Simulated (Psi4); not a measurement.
O2Zr (SMILES [O]=[Zr]=[O]), singlet, at a GFN2-xTB geometry (such geometries of metal compounds can be far from the true shape) (all electrons, no relativity), with bond 2-1 at 1.6 times its length. The run is spin-restricted (closed shell); at so stretched a bond an open-shell solution, not tried here, may lie lower and have another dipole moment.

Input for Psi4:
```
memory 2 GB

molecule {
0 1
  Zr   -0.14735518   -0.16294999   -0.21094306
  O     2.40501205    1.06813239   -0.48227384
  O    -0.71109845    0.20827346    1.43524010
}

set basis 3-21g
set scf_type pk

energy('blyp')
print_variables()
```

Question: What does this run give for the dipole moment, nuclear repulsion energy, total energy, number of basis functions?

Answer: 
| Quantity | Result |
|---|---|
| dipole moment | 5.79 D |
| nuclear repulsion energy | 163.6720 Eh |
| total energy | -3673.8747 Eh |
| number of basis functions | 57 |
